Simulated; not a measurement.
Reactions of C$_{2}$H$_{8}$GaN (`C[NH][GaH][CH3]`).

Gas-phase electronic energies from the program, PBE0-D4/def2-TZVP geometries. CCSD(T)/CBS is the MP2 limit (def2-TZVPP, def2-QZVPP) plus CCSD(T) − MP2 in def2-TZVPP, frozen cores. This one scheme is used for every species. DFT in def2-TZVPP. Elements past krypton have def2 core potentials. For Ga, Ge, In outer-core shells are correlated without core-valence functions, which leaves a few kJ/mol of doubt a bond. Scalar relativity is left out up to krypton. One conformer a species, not always the lowest.

| reaction | PBE0-D4 (kcal/mol) | CCSD/CBS(def2) (kcal/mol) | ωB97M-V (kcal/mol) | ωB97X-V (kcal/mol) | CCSD(T)/CBS(def2) (kcal/mol) |
| --- | --- | --- | --- | --- | --- |
| `C[NH][GaH][CH3]` + `CC(O)(O)F` → `COC(C)(O)F` + `[CH3][GaH][NH2]` | 3.4 | 2.7 | 2.3 | 2.1 | 2.7 |
| `C[NH][GaH][CH3]` + `BC` → `B[CH2][GaH][CH3]` + CH₃NH₂ | 5.7 | 7.3 | 6.4 | 7.5 | 7.0 |
| `C[NH][GaH][CH3]` + `CCCC` → `[CH3][GaH][CH3]` + `CCCNC` | 19.5 | 21.1 | 19.4 | 19.7 | 21.2 |
| `C[NH][GaH][CH3]` + `N=[C](F)[GeH3]` → `[CH3][GaH][C](=N)F` + `C[NH][GeH3]` | 9.0 | 9.2 | 8.3 | 8.3 | 9.5 |
| `C[NH][GaH][CH3]` + ethylmethylamine → `CC[N](C)[GaH][CH3]` + CH₃NH₂ | 0.6 | 0.7 | 0.8 | 1.0 | 0.1 |
| `C[NH][GaH][CH3]` + `C[BH][InH2]` → `C[BH][GaH][CH3]` + `C[NH][InH2]` | 9.5 | 9.4 | 9.7 | 9.5 | 9.1 |
| `C[NH][GaH][CH3]` + `FCOCF` → `[CH3][GaH][O]CF` + `CNCF` | -11.2 | -10.4 | -11.7 | -11.7 | -10.3 |
| `C[NH][GaH][CH3]` + SiH₄ → `[CH3][GaH][SiH3]` + CH₃NH₂ | 6.9 | 10.3 | 9.5 | 9.6 | 10.7 |
| `C[NH][GaH][CH3]` + `O[SiH2][SiH2]Cl` → `CO[SiH2][SiH2]Cl` + `C[NH][GaH2]` | 20.5 | 21.6 | 20.3 | 19.0 | 22.0 |
| `C[NH][GaH][CH3]` + `FBOCF` → `C[NH][GaH][CH2]F` + `COBF` | 14.1 | 14.1 | 14.1 | 13.7 | 14.2 |

Largest T1 diagnostic: 0.016, for `C[NH][InH2]`.

Wall times of runs on species here (5 to 18 atoms): PBE0-D4/def2-TZVPP single point (29 runs), 0.45 to 13 s each on 2 to 4 threads, plus one NVIDIA H100 GPU for 2 of the runs; PBE0-D4/def2-TZVP vibrational analysis (23 runs), 9 s to 5.5 min each on 2 to 4 threads, plus one NVIDIA H100 GPU for one of the runs. They ran on various AMD EPYC, Arm Neoverse and Intel Xeon processors (where recorded). Some hosts and some GPUs were shared with other jobs. The program was a development build.
